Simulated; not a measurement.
## What each rung costs, and what it gives

The pair of C2H2 (SMILES C#C, atoms 1–4) and SiH3Cl (SMILES [SiH3]Cl, atoms 5–9), both closed shells, in one local arrangement (a lower one may exist), relaxed at PBE0-D4/def2-TZVP:

```csv
atom,x (Å),y (Å),z (Å)
C1,0.7537,-0.0456,-1.8848
C2,-0.2147,0.5566,-2.2499
H3,1.6098,-0.5819,-1.5470
H4,-1.0734,1.0919,-2.5813
Si5,-0.3330,-0.1402,1.6541
Cl6,1.4834,-1.1021,1.5171
H7,-0.7546,-0.1898,3.0737
H8,-1.3104,-0.8509,0.8016
H9,-0.1609,1.2619,1.2166
```

Interaction energies are counterpoise-corrected; the time is that of the whole pair.

Program: an electronic-structure code. Basis: as named in each row. Cores are frozen in the correlated methods. B3LYP uses VWN-RPA correlation. Extrapolation: Hartree–Fock as exp(−7.88 √X), correlation as X^−2.97.

Times are rough, for one single point on 4 threads of a shared host (Arm Neoverse V1).

The estimate by CCSD(T) at an estimated basis limit (MP2 extrapolated from triple and quadruple zeta, plus CCSD(T) − MP2 in triple zeta) is -7.5 kJ/mol.

```csv
method,basis,time (s),interaction energy (kJ/mol),method less estimate
HF,STO-3G,under 1,0.3,7.8
PBE-D4,STO-3G,under 1,-7.0,0.4
SPW92,def2-SVP,under 1,-10.4,-3.0
B3LYP-D4,6-31G,under 1,-9.3,-1.9
PBE-D4,def2-SVP,under 1,-8.4,-0.9
PBE0-D4,def2-SVP,under 1,-8.6,-1.1
CCSD(T),def2-SVP,2,-1.8,5.6
revPBE-D4,def2-TZVPPD,2,-7.9,-0.4
PBE-D4,def2-TZVPPD,2,-8.7,-1.2
BLYP-D4,def2-TZVPPD,3,-7.5,0.0
wB97M-V,def2-SVP,3,-7.5,0.0
HSE06-D4,def2-TZVPPD,3,-8.5,-1.0
B3LYP-D4,def2-TZVPPD,4,-8.1,-0.7
PBE0-D4,def2-TZVPPD,4,-8.5,-1.1
r2SCAN-D4,def2-TZVPPD,5,-7.5,0.0
B2PLYP,def2-TZVPPD,7,-2.6,4.9
B97M-V,def2-TZVPPD,8,-7.6,-0.1
wB97X-V,def2-TZVPPD,8,-7.9,-0.4
wB97M-V,def2-TZVPPD,10,-7.8,-0.4
MP2,def2-QZVPPD,19,-8.0,-0.5
CCSD(T),def2-TZVPPD,120,-6.0,1.4
```

No T1 diagnostic of these runs exceeds 0.014.
